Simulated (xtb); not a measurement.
Cl2Pb (SMILES [Cl][Pb][Cl]), singlet, at a GFN2-xTB geometry (such geometries of metal compounds can be far from the true shape).

xtb was given this input:
```
$ xtb mol.xyz --gfn 0 --alpb thf --json

# file mol.xyz
3

Pb     0.00765115    -0.01117216     0.46344358
Cl     1.26191218     1.44651416    -1.10463352
Cl    -1.29881774    -1.39262489    -1.13080023
```

### Question
What does this run give for the partial charges in atom order, total energy, HOMO-LUMO gap?

### Answer

```
Quantity                                               Result
-----------------------------  ------------------------------
partial charges in atom order  Pb1 0.46, Cl2 -0.23, Cl3 -0.23
total energy                                      -11.0598 Eh
HOMO-LUMO gap                                         4.17 eV
```
